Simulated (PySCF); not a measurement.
# MP2, SCS-MP2 and SOS-MP2 from spin components

System: trichloroethylene (C2HCl3), singlet, geometry from GFN2-xTB. Level: MP2/cc-pVDZ (PySCF). Sums are taken with unrounded values, so a last digit can differ.

Here is a job for PySCF.
```python
from pyscf import gto, scf, mp

mol = gto.M(
    atom='''
Cl    2.16430428    0.65063115   -0.02488394
C     0.96868077   -0.56892736   -0.03455329
C    -0.33236363   -0.29237070   -0.00141803
Cl   -0.96728152    1.29724732    0.05435331
Cl   -1.50022928   -1.55086072   -0.01269355
H     1.33660808   -1.58151327   -0.06936094
''',
    basis='cc-pvdz',
    verbose=4,
)

mf = scf.RHF(mol)
mf.kernel()

pt = mp.MP2(mf)
pt.kernel()
print('E(MP2) = %.10f' % pt.e_tot)
```

It gave an SCF energy of -1454.788241 Eh, a same-spin correlation energy of -0.190672 Eh and an opposite-spin one of -0.504541 Eh.

**Question.** Work out the MP2, SCS-MP2 (6/5 and 1/3) and SOS-MP2 (1.3 and 0) correlation and total energies.

**Answer.** MP2: -0.504541 + (-0.190672) = -0.695213 Eh, total -1455.483453 Eh, as the program printed. SCS-MP2: 1.2 × (-0.504541) + (-0.190672)/3 = -0.669006 Eh, total -1455.457247 Eh. SOS-MP2: 1.3 × (-0.504541) = -0.655903 Eh, total -1455.444144 Eh. Opposite spins carry 73 % of the MP2 correlation; same-spin pairs are already kept apart by exchange.
